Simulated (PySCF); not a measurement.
An unknown is described by computed data only.

Formula: C8H11FSi.

| Item | Value |
| --- | --- |
| NMR, other nuclei | isotropic shieldings of nuclei other than C and H, by class: 347 (1 F), 379 (1 Si) ppm [GIAO PBE0/pcSseg-1] |
| 13C NMR | chemical shifts (computed TMS as zero) by class: 113.1 (1 C), 101.2 (1 C), 88.1 (1 C), 82.0 (1 C), 22.5 (1 C), 18.1 (1 C), 17.6 (1 C), 5.7 (1 C) ppm [GIAO PBE0/pcSseg-1] |
| 1H NMR | chemical shifts (computed TMS as zero) by class: 2.11 (3 H), 1.89 (1 H), 1.25 (1 H), 1.19 (3 H), 1.06 (3 H) ppm [GIAO PBE0/pcSseg-1] |
| Dipole | 2.71 D [PBE0/pcSseg-1] |
| Rotational structure | rotational constants A, B, C: 1.092, 0.804, 0.642 GHz [GFN2-xTB] |

Gas-phase values; electronic properties from PySCF, density fitting. Levels stand in brackets. The structure is a single GFN2-xTB conformer in the gas phase; no vibrational or solvent corrections. NMR values are class means; diastereotopic atoms form classes of their own.

Question: Propose a structure and show how it fits.

Answer: Numbering: `[CH:1]#[C:2][Si@:3]([F:4])([C:5]#[C:6][CH3:7])[CH:8]([CH3:9])[CH3:10]`. Its formula, C8H11FSi, gives 4 degrees of unsaturation: 0 rings and 4 π bonds in the structure found. 8 carbons fall into 8 classes; from least to most shielded: alkyne carbon [C6] (113.1 ppm), terminal alkyne carbon [C1] (101.2 ppm), alkyne carbon [C2] (88.1 ppm), alkyne carbon [C5] (82.0 ppm), sp3 carbon bound to silicon [C8] (22.5 ppm), methyl carbon [C10] (18.1 ppm), methyl carbon [C9] (17.6 ppm), propargylic carbon [C7] (5.7 ppm). Hydrogen classes from least to most shielded: 3 H on a propargylic carbon, C7 (2.11 ppm), 1 H on a terminal alkyne carbon, C1 (1.89 ppm), 1 H on an sp3 carbon bound to silicon, C8 (1.25 ppm), 3 H on a methyl carbon, C10 (1.19 ppm), 3 H on a methyl carbon, C9 (1.06 ppm). The other shieldings belong to: 347 ppm, silicon-bound fluorine [F4]; 379 ppm, fluorine-bound silicon [Si3]. The optimised geometry has point group C1 and is an asymmetric top. Structure: `C#C[Si@](F)(C#CC)C(C)C`. Computed isomers that give other values at the same levels: `CC#C[C@@H]1[SiH2][C@@H]2C[C@H]1[C@@H]2F` (13C chemical shifts (computed TMS as zero) by class: 91.8 (1 C), 87.7 (1 C), 82.1 (1 C), 50.5 (1 C), 33.5 (1 C), 21.1 (1 C), 13.6 (1 C), 5.1 (1 C) ppm); `FC[Si@H]1C=CC=C1C1CC1` (13C chemical shifts (computed TMS as zero) by class: 159.4 (1 C), 157.7 (1 C), 139.7 (1 C), 130.2 (1 C), 79.1 (1 C), 19.1 (1 C), 18.6 (1 C), 15.0 (1 C) ppm); `CC#C[C@@H]1[SiH2]/C(=C/C)[C@@H]1F` (13C chemical shifts (computed TMS as zero) by class: 159.0 (1 C), 144.9 (1 C), 91.8 (1 C), 87.9 (1 C), 80.5 (1 C), 22.4 (1 C), 21.2 (1 C), 5.4 (1 C) ppm). The assignments are read from this structure; whether some other isomer fits the data as well wasn't checked. The mirror image fits equally.

The values belong to the conformer `[CH:1]#[C:2][Si@:3]([F:4])([C:5]#[C:6][CH3:7])[CH:8]([CH3:9])[CH3:10]`: C2–Si3–C8–C9 62°.

Time and hardware: 4 timed runs behind this (PBE0/pcSseg-1 NMR shielding; inputs of 21 atoms) took 40 s to 2.2 min of wall time each, on one thread of various Arm Neoverse processors. The hosts were shared, so the times are rough.
